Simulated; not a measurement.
The numbers below are computed, except where a source is named.
Es IV, 96 electrons, occupied as [Rn] 5f8.25 7p1.75 (fractional occupations, a model configuration). Level of theory: scalar-relativistic Kohn-Sham, PBE, spin-unpolarised, spherical densities, finite nucleus; Fermi nuclear charge, rms radius 5.85 fm (estimated from 0.836 A^(1/3) + 0.57 fm) (a radial shooting solver on a logarithmic mesh with Libxc functionals).

Normalised radial functions P(r) = r R(r), r in bohr:

r,5d,7p
0.0006981,0.0000,0.0008
0.001119,0.0001,0.0016
0.001794,0.0002,0.0034
0.002876,0.0006,0.0070
0.004649,0.0023,0.0143
0.007453,0.0076,0.0275
0.01195,0.0244,0.0487
0.01931,0.0747,0.0735
0.03096,0.1962,0.0770
0.04963,0.4091,0.0178
0.07956,0.5513,-0.0896
0.1286,0.1612,-0.0676
0.2061,-0.6610,0.1296
0.3305,-0.3961,0.0308
0.5341,1.0560,-0.2191
0.8562,1.1733,0.1480
1.373,0.3453,0.2994
2.201,0.0266,-0.3349
3.557,0.0003,-0.6369
5.702,0.0000,-0.2095
9.141,0.0000,-0.0106

5d: eigenvalue -178.61 eV, 2 radial nodes at r = 0.141, 0.379 bohr, <r> = 0.752 bohr, 90 % of the charge inside 1.09 bohr. 7p: eigenvalue -21.037 eV, 5 radial nodes at r = 0.0539, 0.152, 0.345, 0.748, 1.77 bohr, <r> = 3.46 bohr, 90 % of the charge inside 4.84 bohr.

The run behind this took 0.17 s of wall time on one thread (processor not recorded).
